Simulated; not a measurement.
Ni12+, configuration [He] 2s2 2p5 3s2 3p5 (not the ground configuration). Method: scalar-relativistic Kohn-Sham, r2SCAN, spin-polarised, spherical densities, finite nucleus; open shells are filled with parallel spins first; meta-GGA in the generalised Kohn-Sham scheme; Fermi nuclear charge, rms radius 3.7757 fm; computed with a radial shooting solver on a logarithmic mesh with Libxc functionals.

Radial electron density D(r) = 4 pi r^2 rho(r):

r (bohr)  D(r) (e/bohr)   spin D(r)
0.001999         0.7724  -0.0000492
0.002501          1.164  -0.0000647
0.003129          1.743  -0.0000748
0.003914          2.586  -0.0000590
0.004897          3.794   0.0000356
0.006127          5.492    0.000338
0.007665          7.812     0.00115
0.009589          10.88     0.00316
0.012             14.74     0.00788
0.01501           19.32      0.0185
0.01878           24.29      0.0417
0.02349           29.03      0.0904
0.02939           32.60       0.188
0.03677           34.03       0.376
0.046             32.84       0.713
0.05755           29.63        1.27
0.07258           26.31        2.15
0.0908            25.76        3.24
0.1136            28.93        4.35
0.1421            33.53        5.06
0.1778            34.61        4.90
0.2224            28.88        3.82
0.2783            18.98        2.43
0.3482            12.13        1.65
0.4356            12.05        1.76
0.5449            14.21        2.05
0.6817            12.22        1.70
0.8529            6.615       0.893
1.067             2.089       0.272
1.335            0.3502      0.0438
1.67            0.02755     0.00325
2.089         0.0008665   0.0000944

D(r) has 3 maxima, at r = 0.0371, 0.165, 0.563 bohr, and minima at 0.0838, 0.386 bohr, inside which lie 2.14, 9.32 electrons.

Run time: the calculation behind this took 0.19 s on one thread (processor not recorded).
